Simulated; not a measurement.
Which method gave which barrier?

Saddle point of C$_{2}$H$_{7}$FZn, closed shell (C₂H₆Zn ([CH3][Zn][CH3]) + HF → CH₃FZn ([CH3][Zn][F]) + CH₄; bonds formed: Zn1–F5, C2–H4; bonds broken: Zn1–C2, H4–F5), PBE0-D4/def2-TZVP structure:

```
11
angstrom
Zn -0.2935 -0.0690 -0.2098
C 1.3105 1.0568 0.6267
C -1.3307 -1.6970 -0.3659
H 0.4321 1.6075 -0.3334
F -0.4133 1.8004 -1.1128
H 1.0409 0.9238 1.6782
H 1.7488 2.0593 0.5594
H 2.1183 0.3654 0.3723
H -2.3820 -1.4511 -0.5287
H -0.9814 -2.2845 -1.2180
H -1.2496 -2.3115 0.5321
```

Basis: def2-TZVPP, with def2-QZVPP for the basis limit; cores frozen in the correlated methods. The 3s and 3p shells of Cu and Zn are frozen; filled d shells are correlated. Extrapolation: Hartree–Fock as exp(−7.88 √X), correlation as X^−2.97. Four methods, as single points on the PBE0-D4 structures, gave these electronic barriers from the start structure: 4.06, 8.67, 13.53, 18.55 kcal/mol.

Question: The methods were, in alphabetical order, BHLYP-D4, HF, r2SCAN-D4, SPW92. Which gave which? (A judgement: the text doesn't fix the answer.)

Answer: By the calculation: SPW92 4.06; r2SCAN-D4 8.67; BHLYP-D4 13.53; HF 18.55 kcal/mol. For comparison, CCSD(T) at an estimated basis limit (MP2 extrapolated from triple and quadruple zeta, plus CCSD(T) − MP2 in triple zeta) gives 12.73 kcal/mol.

The T1 diagnostic stays at or below 0.015.

Labels in which every atom is bracketed show which atoms are joined, not bond orders.

For scale, one of the runs: CCSD(T)/def2-TZVPP, 255 basis functions, launched by `dft run in.yaml --threads 8 --pin off --events-out ev --progress --plain --max-ram 19148MiB`. Time: 110 s of wall clock on 8 CPU threads of an Arm Neoverse V2; the host was shared. Peak host memory: 5.9 GiB.
